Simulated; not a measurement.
Species: U III. Configuration: [Rn] 5f4 (the NIST ground configuration). Calculated with a radial shooting solver on a logarithmic mesh with Libxc functionals: scalar-relativistic Kohn-Sham, PBEsol, spin-polarised, spherical densities, finite nucleus; open shells are filled with parallel spins first (spin-orbit coupling, left out, can overturn this in heavy ions); Fermi nuclear charge, rms radius 5.8571 fm.

Local quantities along the radius. ELF = 1/(1 + alpha^2) is the electron localisation function; alpha = (tau - tau_W)/tau_unif compares the Pauli kinetic energy density with that of the uniform gas (summed over spins). tau is taken from the large components.

```
   r/bohr * ELF (the largest magnitude, 0.999, reaches the edge; | marks zero)
 0.001531 |                                                      *
 0.002058 |                                                      *
 0.002767 |                                                      *
  0.00372 |                                                      *
 0.004961 |                                                      *
  0.00667 |                                                     *
 0.008968 |                                                 *
  0.01206 |                                     *
  0.01621 |                     *
  0.02179 |                   *
   0.0293 |                               *
  0.03908 |                                        *
  0.05255 |                                  *
  0.07065 |                   *
  0.09498 |                           *
   0.1277 |                                      *
   0.1717 |                       *
   0.2308 |                     *
   0.3079 |                                      *
   0.4139 |                            *
   0.5565 |                 *
   0.7482 |                                   *
    1.006 |                         *
    1.352 |                       *
    1.818 |                                 *
    2.425 |                       *
    3.261 |   *
    4.384 *
    5.894 *
```

On this mesh the ELF has minima near r = 0.019, 0.071, 0.20, 0.56, 1.2 bohr, which separate the shells, and maxima near 0.039 (0.74), 0.13 (0.71), 0.31 (0.71), 0.75 (0.65), 1.8 (0.61).

Self-consistent cycle (total energy in hartree, residual of the potential): 1: -27938.08971, 2e+01; 2: -27952.35462, 9e+00; 3: -27954.35549, 1e+00; 4: -27953.91604, 7e-01; 5: -27953.99117, 3e-01; 6: -27954.01354, 7e-02; 7: -27954.01524, 2e-03; 8: -27954.01528, 3e-03; 9: -27954.01530, 2e-04; 10: -27954.01530, 1e-04; 11: -27954.01530, 7e-06; 12: -27954.01530, 3e-06; 13: -27954.01530, 9e-08; 14: -27954.01530, 9e-09.

Time and hardware: the calculation behind this took 0.44 s on one thread (processor not recorded).
